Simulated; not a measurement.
Consider the ligand exchange at a Mg–O bond: `C[O][Mg][O]C` + NH₃ → `C[O][Mg][NH2]` + CH₃OH.

Program: an electronic-structure code. Geometries: PBE0-D4/def2-TZVP. ΔE: electronic, gas phase. CCSD(T)/CBS is the MP2 limit (def2-TZVPP, def2-QZVPP) plus CCSD(T) − MP2 in def2-TZVPP, frozen cores. This one scheme is used for every species. DFT in def2-TZVPP. For Mg outer-core shells are correlated without core-valence functions, which leaves a few kJ/mol of doubt a bond. One conformer a species, not always the lowest.

Question: Is it downhill or uphill in electronic energy at CCSD(T)/CBS, and by how much? (Estimate.)

Answer: The calculation gave: Uphill: ΔE = +15.0 kcal/mol.

Question: What do these levels give: LDA (SPW92), PBE0-D4, ωB97X-V, BHLYP, LC-ωPBE, MP2/def2-TZVPP? (An estimate is asked.)

Answer: Computed: LDA (SPW92) 13.6, PBE0-D4 14.1, ωB97X-V 14.5, BHLYP 15.2, LC-ωPBE 14.5, MP2/def2-TZVPP 14.8 kcal/mol.

Largest T1 diagnostic among the species: 0.011.

From BLYP to BHLYP (50 % exact exchange), in def2-TZVPP and without D4, ΔE moves by +0.9 kcal/mol. At CCSD(T), def2-SVP lies +2.9 kcal/mol from the extrapolated value and def2-TZVPP −0.6 kcal/mol. Leaving LDA and LC-ωPBE aside and taking each functional with its dispersion term where it has one, the values, not all of them listed here, spread over 1.8 kcal/mol, from PBE-D4 to BHLYP-D4.

Wall times of runs on species here (4 to 11 atoms): PBE-D4/def2-TZVPP single point (4 runs), 1.1 to 2.2 s each; PBE0-D4/def2-TZVP vibrational analysis (4 runs), 7.5 s to 1.8 min each. They ran on 2 to 4 threads of various AMD EPYC and Arm Neoverse processors (where recorded). Some hosts were shared with other jobs. The program was a development build.
